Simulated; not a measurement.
Values are calculated unless marked as measured or tabulated.
Question: Ionisation of the americium ion Am2+, [Rn] 5f7, to [Rn] 5f6 as the strength of local exchange is varied. Code: a radial shooting solver on a logarithmic mesh with Libxc functionals. Model: scalar-relativistic Kohn-Sham, Slater X-alpha exchange (alpha = 2/3 is LDA exchange), no correlation, spin-polarised, spherical densities, finite nucleus; open shells are filled with parallel spins first (spin-orbit coupling, left out, can overturn this in heavy ions); Fermi nuclear charge, rms radius 5.9048 fm.

alpha  E(Am2+) (hartree)  exchange (hartree)  IE (eV)  -e of the level emptied (eV)  <r> of it (bohr)
0.667        -30340.9820           -475.5373   22.828                   16.221 (5f)             1.314
0.73         -30386.3176           -521.2701   24.365                   17.604 (5f)             1.290
0.84         -30465.6453           -601.4542   27.176                   20.169 (5f)             1.253
0.913        -30518.4094           -654.9008   29.128                   21.969 (5f)             1.230
0.967        -30557.5015           -694.5561   30.615                   23.349 (5f)             1.214
1.001        -30582.1417           -719.5764   31.569                   24.238 (5f)             1.205
?            -30310.7979           -445.1262   21.835                   15.335 (5f)             1.331

Which alpha was used in the last row?

Answer: alpha = 0.625. NIST Atomic Spectra Database: 21.7 +/- 0.4 eV (semi-empirical). The central value is not met in this range of alpha. Open shells are spherical and high-spin; term and fine-structure splittings are not resolved. Spin-orbit splitting is averaged out at the scalar-relativistic level.

Cost: 14 timed runs behind this took 0.31 to 0.35 s of wall time each (median 0.33 s), on one thread (processor not recorded).
